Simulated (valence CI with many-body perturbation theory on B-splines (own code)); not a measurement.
**Cf LXVIII: calculated level list**

Method: configuration interaction combined with many-body perturbation theory (CI+MBPT): three valence electrons over a frozen Dirac-Fock core [Ar] 3d10, a basis of 9 s, 9 p, 8 d, 6 f, 3 g, 1 h functions for each j, with the one-electron correlation potential Σ1 (screened to all orders), the two-electron term Σ2, the three-electron term Σ3, Breit, model QED; selected single and double excitations, second order for the rest, scaled by the run's own slope (own B-spline code, finite nucleus).

No measured spectrum was set against this ion. As an estimate, large intervals hold to a few tenths of a per cent, small ones and those within an open d or f shell to about a per cent.

Levels 1 to 36 of 36, with energies above the lowest level, (4s^2 4p1/2) J=1/2. "Leading %" is the weight of the configuration and term that name the level; weights of strongly mixed levels are sums over their largest components and can fall short, so below about 35 % the name and the second component can differ from the true leading terms, or belong to a minority configuration. In the jj column 3d3/2^4 stands for four electrons in 3d with j = 3/2. Lifetimes count E1, E2, E3, M1 and M2 decay at the calculated energies, and are blank where another channel may lead or the interval is too uncertain; long ones can be off by a factor of two.

| No. | Configuration | Term | J | E (× 10³ cm⁻¹) | Leading % | Leading jj | Lifetime |
| --- | --- | --- | --- | --- | --- | --- | --- |
| 1 | 4s2 4p | 2P° | 1/2 | 0.00 | 100 | 4s^2 4p1/2 (100 %) |  |
| 2 | 4s 4p2 | 4P | 1/2 | 1343.3 | 49 | 4s 4p1/2^2 (100 %) | 11.6 ps |
| 3 | 4s2 4p | 2P° | 3/2 | 3608.3 | 99 | 4s^2 4p3/2 (99 %) | 859 ps |
| 4 | 4s 4p2 | 4P | 3/2 | 4777.0 | 88 | 4s 4p1/2 4p3/2 (100 %) | 13.3 ps |
| 5 | 4s 4p2 | 2D | 5/2 | 4884.1 | 64 | 4s 4p1/2 4p3/2 (99 %) | 27.0 ps |
| 6 | 4s 4p2 | 2D | 3/2 | 5022.1 | 56 | 4s 4p1/2 4p3/2 (95 %) | 214 fs |
| 7 | 4s 4p2 | 2P | 1/2 | 5043.6 | 68 | 4s 4p1/2 4p3/2 (100 %) | 122 fs |
| 8 | 4s2 4d | 2D | 3/2 | 5639.8 | 95 | 4s^2 4d3/2 (95 %) | 89.6 fs |
| 9 | 4s2 4d | 2D | 5/2 | 6336.8 | 99 | 4s^2 4d5/2 (99 %) | 863 fs |
| 10 | 4p3 | 2P° | 3/2 | 6356.6 | 46 | 4p1/2^2 4p3/2 (94 %) | 299 fs |
| 11 | 4s 4p 4d | 4F° | 3/2 | 6705.4 | 76 | 4s 4p1/2 4d3/2 (98 %) | 2.78 ps |
| 12 | 4s 4p 4d | 4F° | 5/2 | 6807.7 | 40 | 4s 4p1/2 4d3/2 (99 %) | 10.4 ps |
| 13 | 4s 4p 4d | 4D° | 1/2 | 6964.2 | 54 | 4s 4p1/2 4d3/2 (100 %) | 95.7 fs |
| 14 | 4s 4p 4d | 2P° | 3/2 | 6995.0 | 31 | 4s 4p1/2 4d3/2 (95 %) | 79.9 fs |
| 15 | 4s 4p 4d | 4P° | 5/2 | 7520.5 | 39 | 4s 4p1/2 4d5/2 (100 %) | 890 fs |
| 16 | 4s 4p 4d | 2F° | 7/2 | 7603.0 | 39 | 4s 4p1/2 4d5/2 (98 %) | 1.06 ps |
| 17 | 4s 4p 4d | 2F° | 5/2 | 7673.7 | 51 | 4s 4p1/2 4d5/2 (99 %) | 953 fs |
| 18 | 4s 4p 4d | 2P° | 3/2 | 7692.7 | 39 | 4s 4p1/2 4d5/2 (96 %) | 590 fs |
| 19 | 4p2 4d | 2D | 3/2 | 8245.4 | 42 | 4p1/2^2 4d3/2 (99 %) | 3.28 ps |
| 20 | 4s2 4f | 2F° | 5/2 | 8396.5 | 99 | 4s^2 4f5/2 (99 %) | 1.36 ps |
| 21 | 4s 4p2 | 4P | 5/2 | 8443.5 | 63 | 4s 4p3/2^2 (99 %) | 481 fs |
| 22 | 4s2 4f | 2F° | 7/2 | 8626.1 | 98 | 4s^2 4f7/2 (98 %) | 1.99 ps |
| 23 | 4s 4p2 | 2S | 1/2 | 8646.5 | 67 | 4s 4p3/2^2 (99 %) | 172 fs |
| 24 | 4s 4p2 | 2P | 3/2 | 8683.3 | 59 | 4s 4p3/2^2 (99 %) | 83.2 fs |
| 25 | 4p2 4d | 2D | 5/2 | 9043.4 | 35 | 4p1/2^2 4d5/2 (97 %) | 911 fs |
| 26 | 4s 4p 4f | 4G | 5/2 | 9569.7 | 66 | 4s 4p1/2 4f5/2 (99 %) | 1.11 ps |
| 27 | 4s 4p 4f | 4G | 7/2 | 9655.4 | 39 | 4s 4p1/2 4f5/2 (98 %) | 1.25 ps |
| 28 | 4s 4p 4f | 2D | 5/2 | 9710.1 | 29 | 4s 4p1/2 4f5/2 (98 %) | 1.19 ps |
| 29 | 4s 4p 4f | 4F | 3/2 | 9716.1 | 48 | 4s 4p1/2 4f5/2 (99 %) | 984 fs |
| 30 | 4s 4p 4f | 4D | 7/2 | 9817.6 | 38 | 4s 4p1/2 4f7/2 (99 %) | 2.15 ps |
| 31 | 4s 4p 4f | 2G | 9/2 | 9905.7 | 40 | 4s 4p1/2 4f7/2 (100 %) | 2.34 ps |
| 32 | 4p3 | 4S° | 3/2 | 9913.1 | 54 | 4p1/2 4p3/2^2 (98 %) | 92.1 fs |
| 33 | 4p3 | 2D° | 5/2 | 9928.0 | 92 | 4p1/2 4p3/2^2 (92 %) | 135 fs |
| 34 | 4s 4p 4f | 2G | 7/2 | 9934.9 | 44 | 4s 4p1/2 4f7/2 (99 %) | 1.97 ps |
| 35 | 4s 4p 4f | 2D | 5/2 | 9953.1 | 42 | 4s 4p1/2 4f7/2 (96 %) | 1.53 ps |
| 36 | 4p3 | 2P° | 1/2 | 10026 | 94 | 4p1/2 4p3/2^2 (94 %) | 115 fs |

The ionisation energy to 4s2 1S_0 of the next ion comes out as 5194.2 eV (NIST: 5190 ± 40 eV (theoretical)). All 36 levels together are meant to be complete up to 10302 × 10³ cm⁻¹.

Run time: the run behind this needed 27 s on one thread of Arm Neoverse V2. The host was shared, so the time is rough.
